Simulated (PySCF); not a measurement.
## Computed properties of tert-butanol (C₄H₁₀O), SMILES CC(C)(C)O

tert-butanol (C4H10O), SMILES CC(C)(C)O. Geometry optimised at B3LYP-D3(BJ)/def2-SVP. The values are those of a single conformer. All values are computed for the isolated molecule unless a solvent is named; none is compared with measurement here.

**Structure.** The optimised structure has Cs symmetry. All 39 harmonic modes at B3LYP-D3(BJ)/def2-SVP (PySCF) are real, so it is a minimum. With heavy atoms numbered as in [CH3:1][C:2]([CH3:3])([CH3:4])[OH:5], the shortest bond between them is C2–O5 at 1.429 Å and the longest C2–C3 at 1.534 Å.

**Vibrations.** The strongest infrared lines (harmonic, unscaled, degenerate partners summed) lie at 315 cm⁻¹ (77 km/mol, H 93 %), 1158 cm⁻¹ (62 km/mol, H 67 %, C 28 %), 1241 cm⁻¹ (58 km/mol, C 66 %, H 30 %). The softest mode is at 210 cm⁻¹ and the zero-point energy is 84.7 kcal/mol.

**Electronic structure.** r2SCAN/def2-TZVP (PySCF) places the frontier levels at -6.44 and 0.69 eV, a gap of 7.13 eV, and gives a dipole moment of 1.51 D and a mean polarisability of 56.2 bohr³.

**Excitations.** TDDFT-M06-2X/def2-SVPD (PySCF) has S1 at 7.27 eV (170 nm, f = 0.018, weak); the most intense of the 10 singlets computed lies at 8.70 eV (f = 0.07). T1 (TDA) is at 7.08 eV. No vertical singlet excitation falls in the visible range (under 3.1 eV).

**NMR.** GIAO shifts at PBE0/pcSseg-1 (PySCF) (non-relativistic, atoms alike by connectivity averaged): ¹³C from 34.6 to 71.0 ppm against TMS; ¹H from 0.1 to 1.5 ppm against TMS.
